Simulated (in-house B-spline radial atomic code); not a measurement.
Inner levels of oganesson as electrons are removed. A shift is the extra binding of the orbital against the neutral atom ([Rn] 5f14 6d10 7s2 7p6). The density at the nucleus is averaged over the nuclear charge. Computed with a radial B-spline atomic code at the basis-set limit: Dirac-Hartree-Fock, jj configuration that fills j = l - 1/2 first, finite nuclei.

For ions that NIST doesn't list, the configuration is carried over from the isoelectronic series.

A number in brackets counts the electrons of a j subshell.

```
  ion                         configuration  shift of 5d5/2 (eV)  shift of 2s1/2 (eV)  shift of 5s1/2 (eV)  radius of 5d5/2 (bohr)  radius of 2s1/2 (bohr)  radius of 5s1/2 (bohr)  Σ<r²> (bohr²)  change of density at nucleus (bohr⁻³)
   Og                [Rn] 5f14 6d10 7s2 7p6                    0                    0                    0                  0.5467                0.036121                 0.40991         98.824                                      -
  Og+  [Rn] 5f14 6d10 7s2 7p1/2(2) 7p3/2(3)               8.1547               8.1744               8.1529                 0.54668                0.036121                 0.40991         83.955                                  357.5
 Og2+  [Rn] 5f14 6d10 7s2 7p1/2(2) 7p3/2(2)               17.351               17.416               17.349                 0.54666                0.036121                 0.40991         72.676                                  822.8
 Og3+  [Rn] 5f14 6d10 7s2 7p1/2(2) 7p3/2(1)               27.385               27.526               27.385                 0.54662                0.036121                 0.40991         63.417                                 1375.4
 Og4+           [Rn] 5f14 6d10 7s2 7p1/2(2)               38.142               38.392               38.147                 0.54657                0.036121                 0.40991         55.483                                   2000
 Og5+           [Rn] 5f14 6d10 7s2 7p1/2(1)                    ?                    ?                    ?                       ?                       ?                       ?              ?                                      ?
 Og6+                    [Rn] 5f14 6d10 7s2                    ?                    ?                    ?                       ?                       ?                       ?              ?                                      ?
 Og7+                    [Rn] 5f14 6d10 7s1               81.111               82.048               81.171                 0.54627                0.036121                 0.40991         42.141                                -5160.7
 Og8+       [Rn] 5f14 6d3/2(4) 6d5/2(5) 7s1               100.21               101.94               100.55                 0.54666                0.036121                 0.40987         39.556                                -4311.2
 Og9+       [Rn] 5f14 6d3/2(4) 6d5/2(3) 7s2                    ?                    ?                    ?                       ?                       ?                       ?              ?                                      ?
Og10+       [Rn] 5f14 6d3/2(4) 6d5/2(2) 7s2               143.49               147.85               144.83                  0.5463                 0.03612                 0.40969         35.744                                 5467.3
```

Question: Fill in the row of Og5+.

Answer: shift of 5d5/2 (eV): 51.593; shift of 2s1/2 (eV): 52.049; shift of 5s1/2 (eV): 51.636; radius of 5d5/2 (bohr): 0.54649; radius of 2s1/2 (bohr): 0.036121; radius of 5s1/2 (bohr): 0.40989; Σ<r²> (bohr²): 50.466; change of density at nucleus (bohr⁻³): 1337.7.

Question: Fill in the row of Og6+.

Answer: shift of 5d5/2 (eV): 65.652; shift of 2s1/2 (eV): 66.37; shift of 5s1/2 (eV): 65.742; radius of 5d5/2 (bohr): 0.5464; radius of 2s1/2 (bohr): 0.036121; radius of 5s1/2 (bohr): 0.40988; Σ<r²> (bohr²): 45.892; change of density at nucleus (bohr⁻³): 541.8.

Question: Fill in the row of Og9+.

Answer: shift of 5d5/2 (eV): 123.16; shift of 2s1/2 (eV): 126.41; shift of 5s1/2 (eV): 124.13; radius of 5d5/2 (bohr): 0.5465; radius of 2s1/2 (bohr): 0.036121; radius of 5s1/2 (bohr): 0.40974; Σ<r²> (bohr²): 38.032; change of density at nucleus (bohr⁻³): 4162.5.

Timing: 11 timed runs behind this needed 1.2 to 3.4 s of wall time each (median 1.9 s), on one thread (processor not recorded).
